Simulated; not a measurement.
Compare A (`C=N[SiH](C)O`) with its isomer B (`CN1C[SiH]1O`).

Isolated molecules relaxed with PBE0-D4/def2-TZVP; ΔE leaves out vibrations. CBS: MP2 limit from def2 TZ/QZ plus the TZ coupled-cluster correction, frozen cores. Functionals use def2-TZVPP. B3LYP here is the variant with VWN-RPA as its local correlation; programs differ in this. One conformer a species, not always the lowest.

Task: Which is lower in electronic energy at CCSD(T)/CBS, and by how much? (Best estimate.)

Result: The calculation gave: A, by 126.4 kJ/mol.

Task: Give E(B) − E(A) in kJ/mol with HF/def2-TZVPP, CCSD(T)/def2-TZVPP, PBE0-D4, BLYP-D4, B3LYP, r2SCAN-D4, CCSD/def2-TZVPP. (An estimate is asked.)

Result: Computed: HF/def2-TZVPP 151.7, CCSD(T)/def2-TZVPP 128.7, PBE0-D4 108.6, BLYP-D4 132.6, B3LYP 129.5, r2SCAN-D4 118.4, CCSD/def2-TZVPP 129.6. None reverses the order clearly.

Task: Does the order hold for the free energy at 298.15 K (harmonic terms from PBE0-D4)? (An estimate is asked.)

Result: The calculation gave: Yes: G(B) − G(A) = +136.0 kJ/mol, for one conformer each.

Largest T1 diagnostic: 0.012.

Leaving LDA and LC-ωPBE aside and taking each functional with its dispersion term where it has one, the values, not all of them listed here, spread over 24.2 kJ/mol, from HSE06-D4 to BLYP-D4. LDA lies −23.8 kJ/mol from PBE without D4. In def2-TZVPP, CCSD(T) changes the Hartree–Fock value by −23.0 kJ/mol (the triples alone add −1.0 kJ/mol) and MP2 changes it by −31.3 kJ/mol.

Wall times of runs on species here (12 atoms): BLYP-D4/def2-TZVPP single point (2 runs), 1.1 s each; PBE0-D4/def2-TZVPP single point (2 runs), 1.5 to 1.6 s each; PBE0-D4/def2-TZVP relaxation (2 runs), 19 to 26 s each; PBE0-D4/def2-TZVP vibrational analysis (2 runs), 85 s to 1.9 min each. They ran on 4 threads of Intel Xeon 6975P-C or Intel Xeon 6985P-C. The hosts were shared, so the times are rough. The program was a development build.
